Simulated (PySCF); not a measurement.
Isomers of C6H8O.

All values: B3LYP/def2-SVPD (PySCF) at GFN2-xTB geometries, gas phase, one conformer each. Core orbitals are frozen in the response; Δα² is half the sum of the squared differences of the principal polarisabilities.

**Question.** Rank by dipole moment, highest first.
A. `[CH3:1]/[CH:2]=[C:3]1[CH:4]=[C:5]/1[O:6][CH3:7]` with C4–C5–O6–C7 0°
B. `[CH2:1]=[CH:2][C@@H:3]1[CH:4]=[CH:5][O:6][CH2:7]1` with C1–C2–C3–C4 -121°
C. `[CH:1]#[C:2][CH2:3][CH2:4][C:5]([CH3:6])=[O:7]` with C2–C3–C4–C5 180°, C3–C4–C5–C6 180°
D. `[CH:1]#[C:2][C:3](=[CH2:4])[O:5][CH2:6][CH3:7]` with C2–C3–O5–C6 180°, C3–O5–C6–C7 180°
E. `[OH:1][CH2:2][CH:3]1[CH:4]=[CH:5][CH:6]=[CH:7]1` with H–O1–C2–C3 50°, O1–C2–C3–C4 55°
F. `[CH3:1][CH:2]=[C:3]=[CH:4][C:5]([CH3:6])=[O:7]` with C3–C4–C5–C6 2°

**Answer.** F (4.39 D), A (3.28 D), C (2.67 D), E (1.59 D), D (1.28 D), B (0.94 D).

**Question.** Rank by mean static polarisability, lowest first.
A. `[CH3:1][C:2]#[C:3][CH2:4][C:5]([CH3:6])=[O:7]` with C3–C4–C5–C6 3°
B. `[CH3:1][CH:2]=[C:3]=[CH:4][C:5]([CH3:6])=[O:7]` with C3–C4–C5–C6 2°
C. `[CH2:1]=[C:2]=[C:3]=[CH:4][CH2:5][O:6][CH3:7]` with C3–C4–C5–O6 -139°, C4–C5–O6–C7 -179°
D. `[OH:1][CH2:2][CH:3]1[CH:4]=[CH:5][CH:6]=[CH:7]1` with H–O1–C2–C3 50°, O1–C2–C3–C4 55°
E. `[CH:1]#[C:2][C:3](=[CH2:4])[O:5][CH2:6][CH3:7]` with C2–C3–O5–C6 180°, C3–O5–C6–C7 180°

**Answer.** D (10.62 Å³), A (11.10 Å³), E (11.70 Å³), B (12.05 Å³), C (13.71 Å³).

All values together:

| SMILES | μ (D) | HOMO (eV) | LUMO (eV) | α (Å³) | Δα (Å³) |
| --- | --- | --- | --- | --- | --- |
| C#CC(=C)OCC | 1.28 | -6.54 | -0.74 | 11.70 | 6.09 |
| OCC1C=CC=C1 | 1.59 | -6.35 | -1.10 | 10.62 | 3.39 |
| C=C=C=CCOC | 1.33 | -6.69 | -1.72 | 13.71 | 14.49 |
| C#CCCC(C)=O | 2.67 | -7.16 | -0.91 | 10.90 | 5.65 |
| C/C=C1C=C/1OC | 3.28 | -5.22 | 0.11 | 11.73 | 7.26 |
| CC=C=CC(C)=O | 4.39 | -6.91 | -1.68 | 12.05 | 9.17 |
| C/C=C1C=C\1OC | 1.67 | -5.23 | 0.01 | 11.51 | 6.00 |
| CC#CCC(C)=O | 3.51 | -6.86 | -0.84 | 11.10 | 6.84 |
| C=C[C@@H]1C=COC1 | 0.94 | -6.11 | -0.27 | 10.93 | 5.23 |
| C#CC[C@@H]1CCO1 | 1.52 | -7.10 | 0.38 | 10.54 | 4.64 |

Conformers: `[CH:1]#[C:2][C:3](=[CH2:4])[O:5][CH2:6][CH3:7]` with C2–C3–O5–C6 180°, C3–O5–C6–C7 180°; `[OH:1][CH2:2][CH:3]1[CH:4]=[CH:5][CH:6]=[CH:7]1` with H–O1–C2–C3 50°, O1–C2–C3–C4 55°; `[CH2:1]=[C:2]=[C:3]=[CH:4][CH2:5][O:6][CH3:7]` with C3–C4–C5–O6 -139°, C4–C5–O6–C7 -179°; `[CH:1]#[C:2][CH2:3][CH2:4][C:5]([CH3:6])=[O:7]` with C2–C3–C4–C5 180°, C3–C4–C5–C6 180°; `[CH3:1]/[CH:2]=[C:3]1[CH:4]=[C:5]/1[O:6][CH3:7]` with C4–C5–O6–C7 0°; `[CH3:1][CH:2]=[C:3]=[CH:4][C:5]([CH3:6])=[O:7]` with C3–C4–C5–C6 2°; `[CH3:1]/[CH:2]=[C:3]1[CH:4]=[C:5]\1[O:6][CH3:7]` with C4–C5–O6–C7 179°; `[CH3:1][C:2]#[C:3][CH2:4][C:5]([CH3:6])=[O:7]` with C3–C4–C5–C6 3°; `[CH2:1]=[CH:2][C@@H:3]1[CH:4]=[CH:5][O:6][CH2:7]1` with C1–C2–C3–C4 -121°; `[CH:1]#[C:2][CH2:3][C@@H:4]1[CH2:5][CH2:6][O:7]1` with C2–C3–C4–C5 -70°.

Run times: 10 timed runs behind this (TDDFT B3LYP/def2-SVPD; inputs of 15 atoms) took 28 to 53 s of wall time each (median 32 s), on one thread of Intel Xeon 6975P-C (where recorded). Some hosts were shared with other jobs, which can slow a run.
